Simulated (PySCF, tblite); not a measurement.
Isomers of C8H9F. Method: GFN2-xTB as coded in tblite; computed harmonic values from a numerical Hessian at the method's own geometry, unscaled. This tight-binding method is rough: wavenumbers can miss measured ones by several per cent, in bad cases by 10 to 20. One conformer each.

Electronic energies: PBE0/pcSseg-1 single points on the GFN2-xTB geometries (PySCF, gas phase).

```tsv
SMILES	electronic energy, lowest = 0 (kcal/mol)
C=CC1=CCCC(F)=C1	0.0
C=CC(=C)C1=C[C@H](F)C1	30.1
C=C1C=CC(CC)=C1F	2.4
C=C1C[C@H](F)C(=C)C1=C	8.2
```

Problem. How do GFN2-xTB zero-point energies change the relative energies?

Solution. 
```
                SMILES  ZPE (kcal/mol)  of it from modes above 1550 cm⁻¹  electronic (kcal/mol)  with ZPE, lowest = 0 (kcal/mol)  lowest mode (cm⁻¹)  rings
      C=CC1=CCCC(F)=C1            90.2                              46.2                    0.0                              0.0                  72      1
      C=C1C=CC(CC)=C1F            89.9                              46.5                    2.4                              2.2                  48      1
C=C1C[C@H](F)C(=C)C1=C            89.4                              46.7                    8.2                              7.4                  48      1
C=CC(=C)C1=C[C@H](F)C1            88.9                              46.6                   30.1                             28.9                  59      1
```

The zero-point energies span 1.3 kcal/mol, from `C=CC(=C)C1=C[C@H](F)C1` to `C=CC1=CCCC(F)=C1`. The order is unchanged.

Problem. And how do the electronic energies of GFN2-xTB itself compare?

Solution. `C=CC1=CCCC(F)=C1` 0.1; `C=C1C=CC(CC)=C1F` 0.0; `C=C1C[C@H](F)C(=C)C1=C` 4.4; `C=CC(=C)C1=C[C@H](F)C1` 30.0 kcal/mol, lowest = 0. Against the energies above, taken from the same isomer `C=CC1=CCCC(F)=C1`, the largest difference is 3.9 kcal/mol.

Problem. What do entropy and thermal enthalpy add at 298.15 K and 1 bar (rigid rotor, harmonic oscillator, one conformer each)?

Solution. 
```csv
SMILES,point group,symmetry number,S (cal/(mol K)),H − H(0) (kcal/mol),ZPE + H − H(0) − TS (kcal/mol)
C=CC1=CCCC(F)=C1,C1,1,90.3,5.96,69.2
C=C1C=CC(CC)=C1F,C1,1,93.1,6.27,68.4
C=C1C[C@H](F)C(=C)C1=C,C1,1,91.1,6.00,68.2
C=CC(=C)C1=C[C@H](F)C1,C1,1,93.8,6.29,67.2
```

Wall time of the runs with 18 atoms in the input, where recorded: PBE0/pcSseg-1 NMR shielding in PySCF (4 runs), 31 s to 2.6 min each. They ran on one thread of Arm Neoverse N1 or Intel Xeon at 2.5 GHz (where recorded). Some hosts were shared with other jobs.
